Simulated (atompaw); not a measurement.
Zn (Z = 30): PAW (atompaw) pseudisation with PBE, scalar-relativistic reference atom.

zinc (Zn), PAW, made with atompaw 4.2.0.5 (PBE, scalar-relativistic). Core [Ne], reference 3s2 3p6 3d10 4s2 4p0. Waves: 3s (bound): rc 1.15 bohr; 4s (bound): rc 1.15 bohr; 3p (bound): rc 1.15 bohr; 4p (bound, empty): rc 1.15 bohr; 3d (bound): rc 1.15 bohr; 3d channel at -0.3 Ry: rc 1.15 bohr. Local part: troulliermartins scheme with l = 3 at 0.5 Ry, radius 0.95 bohr. Core correction: smooth core density matched at 1.00 bohr. Augmentation charge: gaussian compensation charge, radius 0.85 bohr; PAW radius 1.15 bohr; waves and projectors: custom polynom2 7 10 vanderbiltortho.

All-electron outer shells of the reference configuration (PBE, scalar-relativistic, ld1.x):

| shell | level (eV) | outermost node (bohr) | outermost maximum (bohr) |
| --- | --- | --- | --- |
| 2s | -1158.33 | 0.07 | 0.19 |
| 2p | -1004.03 | – | 0.15 |
| 3s | -129.23 | 0.28 | 0.59 |
| 3p | -83.40 | 0.25 | 0.59 |
| 3d | -10.14 | – | 0.57 |
| 4s | -5.98 | 0.85 | 2.09 |
| 4p | -1.12 | 0.92 | 3.08 |

Question: What does a ghost test show?

Answer: No extra level below or beside the all-electron valence levels (s, p, d, f tested).

Question: Is the overlap operator S = 1 + Σ q|β⟩⟨β| positive definite (Bessel basis up to 400 Ry)?

Answer: Yes: its lowest eigenvalue is 0.79 (s channel).

The atompaw run behind this took 5.3 s (wall time) on one thread (processor not recorded).
